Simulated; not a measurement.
`[F][Ga]([F])[Cl]` + `C[Se]B(Cl)Cl` → `C[Se][Ga]([F])[F]` + `ClB(Cl)Cl`  (redistribution)

Isolated molecules relaxed with PBE0-D4/def2-TZVP; ΔE leaves out vibrations. CCSD(T)/CBS is the MP2 limit (def2-TZVPP, def2-QZVPP) plus CCSD(T) − MP2 in def2-TZVPP, frozen cores. This one scheme is used for every species. Functionals use def2-TZVPP. For Ga, Se outer-core shells are correlated without core-valence functions, which leaves a few kJ/mol of doubt a bond. Scalar relativity is left out up to krypton. One conformer a species, not always the lowest.

**Question.** Is it downhill or uphill in electronic energy at CCSD(T)/CBS, and by how much? (Estimate.)

**Answer.** Computed: Nearly level: ΔE = -2.0 kJ/mol.

**Question.** What do these levels give: PBE0-D4, r2SCANh-D4, BHLYP-D4, CAM-B3LYP-D4, ωB97X-V, ωB97M-V, revPBE, BLYP, r2SCAN0, RPA@PBE/def2-TZVPP, HF/def2-SVP, CCSD/CBS(def2)? (Estimate.)

**Answer.** The calculation gave: PBE0-D4 -5.3, r2SCANh-D4 -4.1, BHLYP-D4 -5.2, CAM-B3LYP-D4 -7.1, ωB97X-V -3.5, ωB97M-V -6.1, revPBE -10.4, BLYP -13.9, r2SCAN0 -3.8, RPA@PBE/def2-TZVPP -0.5, HF/def2-SVP -5.3, CCSD/CBS(def2) -2.7 kJ/mol.

**Question.** What do rigid-rotor, harmonic-oscillator terms from PBE0-D4/def2-TZVP frequencies (298.15 K, 1 bar) make of the CCSD(T)/CBS value? (Best estimate.)

**Answer.** The calculation gave: ΔZPE = -0.5 kJ/mol, ΔH = -1.7 kJ/mol, ΔS = 12 J/(mol·K), ΔG = -5.3 kJ/mol. Modes under 50 cm⁻¹ make the entropy rough.

Largest T1 diagnostic among the species: 0.014.

Leaving LDA and LC-ωPBE aside and taking each functional with its dispersion term where it has one, the values, not all of them listed here, spread over 10.5 kJ/mol, from BLYP-D4 to PBE-QIDH. From BLYP to BHLYP (50 % exact exchange), in def2-TZVPP and without D4, ΔE moves by +7.2 kJ/mol.

Wall times of runs on species here (4 to 8 atoms): BLYP-D4/def2-TZVPP single point (4 runs), 1.2 to 2.8 s each; BHLYP-D4/def2-TZVPP single point (4 runs), 1.9 to 4.5 s each; CCSD(T)/def2-SVP single point (4 runs), 0.55 to 17 s each; B97M-V/def2-TZVPP single point (4 runs), 3.7 to 13 s each; PBE0-D4/def2-TZVP relaxation (4 runs), 6.5 to 43 s each; PBE0-D4/def2-TZVP vibrational analysis (4 runs), 16 s to 3 min each. They ran on 2 to 4 threads of various AMD EPYC and Arm Neoverse processors. The hosts were shared, so the times are rough. The program was a development build.
